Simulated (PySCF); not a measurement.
CH$_{5}$Cl$_{2}$NSi (SMILES CN[SiH](Cl)Cl), singlet, geometry from GFN2-xTB. Base run: PBE0/6-31G, polarisability run with PySCF.

Input for PySCF:
```python
from pyscf import gto, scf, dft
from pyscf.prop import polarizability

mol = gto.Mole()
mol.atom = '''
    Si    0.131048   -0.203045   -0.462150
    Cl    1.522031    1.239832   -0.657265
    Cl    0.434420   -1.332831    1.175288
    N    -1.348219    0.624203   -0.236408
    C    -2.603266    0.013271    0.146475
    H     0.231442   -1.088472   -1.618146
    H    -1.485469    1.505645   -0.708104
    H    -3.191209    0.715704    0.738110
    H    -3.192469   -0.291569   -0.723348
    H    -2.399502   -0.866750    0.751206
'''
mol.basis = '6-31g'
mol.charge = 0
mol.spin = 0
mol.verbose = 4
mol.build()

mf = dft.RKS(mol)
mf.xc = 'pbe0'
mf.kernel()
alpha = mf.Polarizability().polarizability()[2, 2]
print('alpha_zz =', alpha)
```

The base run was repeated with changes; each row names its change, and settings that it needs were set with it.

```tsv
change	alpha_zz (bohr³)	basis functions	core-seconds (rough)
base	47.84	67	10
finite field (a.u.) = 0.05; conv_tol = 1e-11	48.35	67	20
functional = hf	44.53	67	1
finite field (a.u.) = 0.005; conv_tol = 1e-11	47.84	67	20
basis = 6-31+G*	58.40	112	30
finite field (a.u.) = 2e-4; conv_tol = 1e-6	41.19	67	7
basis = STO-3G	22.20	42	7
finite field (a.u.) = 0.001; conv_tol = 1e-6	47.84	67	9
basis = cc-pVDZ	51.64	107	30
basis = def2-SVP	___	107	20
finite field (a.u.) = 2e-4; conv_tol = 1e-11	47.84	67	10
finite field (a.u.) = 0.02; conv_tol = 1e-11	47.92	67	20
```

**Question.** Fill in the missing entries.

**Answer.** 
- basis = def2-SVP, alpha_zz (bohr³): 49.20

Finite-field rows take the second difference of the energy in a field along z; a small field with loose convergence shows SCF noise divided by the square of the field, and a large one adds hyperpolarisability.
